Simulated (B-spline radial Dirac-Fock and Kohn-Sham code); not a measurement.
## Hs¹³⁺: L3-M45M45 lines in intermediate coupling

System: the Hs¹³⁺ ion, configuration [Rn] 5f9 (tabulated as the ground configuration, which this calculation does not bear out).

The run's input, task.json:

```json
{"items": [{
  "Z": 108,
  "q": 13,
  "cfg": [[1, 0, 2], [2, 0, 2], [2, 1, 6], [3, 0, 2], [3, 1, 6], [3, 2, 10], [4, 0, 2], [4, 1, 6], [4, 2, 10], [4, 3, 14], [5, 0, 2], [5, 1, 6], [5, 2, 10], [5, 3, 9], [6, 0, 2], [6, 1, 6]],
  "A": 269,
  "rrms": 5.9666,
  "do": ["binding", "quiet", "double"]
}]}
```

Command: `python xray_run.py task.json out`

Method: Dirac-Fock ΔSCF + Breit + QED. Computed with a radial atomic solver. The two-hole levels come from diagonalising the Coulomb interaction among the jj configurations; intensities are independent-particle Coulomb rates. Kinetic energies are from the vacuum level. Electron correlation is not included. Open outer shells are spectators and are not coupled to the holes.

```csv
kinetic energy (eV),J,leading jj holes (weight),leading LS term (weight)
12635.1,0,M4M4 (1.00),³P0 (0.57)
12672.0,2,M4M4 (1.00),³F2 (0.65)
13032.9,4,M4M5 (1.00),¹G4 (0.82)
13033.9,1,M4M5 (1.00),³P1 (1.00)
13041.0,2,M4M5 (1.00),³P2 (0.51)
13056.1,3,M4M5 (1.00),³F3 (1.00)
13381.6,0,M5M5 (1.00),¹S0 (0.57)
13413.5,2,M5M5 (1.00),¹D2 (0.48)
13426.6,4,M5M5 (1.00),³F4 (0.82)
```

The intensity is shared as follows: 13032.9 eV 47.3 %, 13426.6 eV 26.0 %, 13056.1 eV 8.2 %, 13413.5 eV 7.5 %, 13041.0 eV 6.1 %, 12672.0 eV 2.6 %, 13381.6 eV 1.4 %, 12635.1 eV 0.5 %, 13033.9 eV 0.4 %.

The strongest line, by its leading LS label ¹G4, lies at 13032.9 eV. The mean weight of the leading component is 1.00 in jj and 0.71 in LS coupling, so jj labels describe these levels better.
